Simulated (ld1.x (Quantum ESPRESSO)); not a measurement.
# LDA (PZ) PAW dataset for Si (Z = 14), scalar-relativistic all-electron reference.

```
Element                 : silicon
Generator               : ld1.x (Quantum ESPRESSO) 7.5
Type                    : PAW
Functional              : LDA (PZ)
Relativity              : scalar-relativistic
Frozen core             : [Ne]
Valence charge          : 4
Reference configuration : 3s2 3p2
Partial waves           : 3s (bound): rcut 1.30, rcutus 1.55 bohr; 3s channel at 0.7 Ry: rcut 1.30, rcutus 1.55 bohr; 3p (bound): rcut 1.75, rcutus 2.25 bohr; 3p channel at 1.6 Ry: rcut 1.75, rcutus 2.25 bohr; 3d channel at 0.15 Ry: rcut 1.90, rcutus 2.25 bohr; 3d channel at 0.6 Ry: rcut 1.90, rcutus 2.25 bohr
Local potential         : all-electron potential smoothed inside 2.05 bohr (lloc = -1)
Core correction         : a·sin(br)/r model core, default radius (ld1.x builds one for every PAW set, though the input has nlcc=.false.)
Augmentation charge     : BESSEL, radius 1.25 bohr
```

All-electron outer shells of the reference configuration (LDA (PZ), scalar-relativistic, ld1.x):

```json
{"shell": "2s", "level (eV)": "-138.73", "outermost node (bohr)": "0.15", "outermost maximum (bohr)": "0.45"}
{"shell": "2p", "level (eV)": "-95.60", "outermost node (bohr)": "–", "outermost maximum (bohr)": "0.39"}
{"shell": "3s", "level (eV)": "-10.88", "outermost node (bohr)": "0.72", "outermost maximum (bohr)": "1.77"}
{"shell": "3p", "level (eV)": "-4.17", "outermost node (bohr)": "0.72", "outermost maximum (bohr)": "2.14"}
```

**Question.** Does this generation succeed?

**Answer.** No. ld1.x (Quantum ESPRESSO) 7.5 stopped with "new_paw_hamiltonian: negative rho": the spherical valence density built from the smooth waves and the augmentation charge turned negative at some radius.

Timing: the run behind this lasted 0.1 s of wall time on one thread (processor not recorded).
